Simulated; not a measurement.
Values are calculated unless marked as measured or tabulated.
All-electron atom: Rn9+ in [Xe] 4f14 5d(3/2: 3, 5/2: 6) (the NIST ground configuration). Code: a radial shooting solver on a logarithmic mesh with Libxc functionals. Model: Dirac Kohn-Sham, BLYP, spin-unpolarised, spherical densities, finite nucleus; Fermi nuclear charge, rms radius 5.6915 fm.

Unscreened Slater integrals over Kohn-Sham orbitals (hartree). Large and small components are both included.

integral           value
F0(5d5/2,5d5/2)  0.87091
F2(5d5/2,5d5/2)  0.46489
F4(5d5/2,5d5/2)  0.31637
F0(5d5/2,5d3/2)  0.88211
F2(5d5/2,5d3/2)  0.47022
G2(5d5/2,5d3/2)  0.46923
G4(5d5/2,5d3/2)  0.31936
F0(5d5/2,5p3/2)  0.93488
F2(5d5/2,5p3/2)  0.49101
G1(5d5/2,5p3/2)  0.61322
G3(5d5/2,5p3/2)  0.38661
F0(5d5/2,5p1/2)  0.96651
G3(5d5/2,5p1/2)  0.35837
F0(5d3/2,5d3/2)  0.89392
F2(5d3/2,5d3/2)  0.47662
F0(5d3/2,5p3/2)  0.94961
F2(5d3/2,5p3/2)  0.50228
G1(5d3/2,5p3/2)  0.63370
G3(5d3/2,5p3/2)  0.39970
F0(5d3/2,5p1/2)  0.98345
G1(5d3/2,5p1/2)  0.59978
F0(5p3/2,5p3/2)   1.0198
F2(5p3/2,5p3/2)  0.55205
F0(5p3/2,5p1/2)   1.0645
G2(5p3/2,5p1/2)  0.55345
F0(5p1/2,5p1/2)   1.1188

Run time: the run behind this took 0.12 s on one thread (processor not recorded).
